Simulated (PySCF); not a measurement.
## Correlation energy of At+ (astatine, charge +1)

[Xe] 4f14 5d10 6s2 6p4, high-spin 3P determinant. Calculation: PySCF 2.14, in def2-TZVPPD with the def2 core potential (60 electrons) (7s6p4d2f, 59 functions); scalar relativity through the core potential. Frozen: 5s2 5p6 5d10; 6 electrons correlated.

```
  level  correlation energy (mhartree)
   CCSD                         -90.27
    (T)                          -2.17
CCSD(T)                         -92.44
```

Diagnostics: T1 = 0.0060, D1 = 0.0166, largest double amplitude 0.028.

Spin-orbit coupling is strong in this species (close to jj coupling), so the high-spin LS determinant is a model state, not a physical level.

Cost of the coupled-cluster step: about 8 core-seconds, for 6 correlated electrons.

Spin-orbit coupling is strong in this species, so the high-spin LS determinant is a model state.
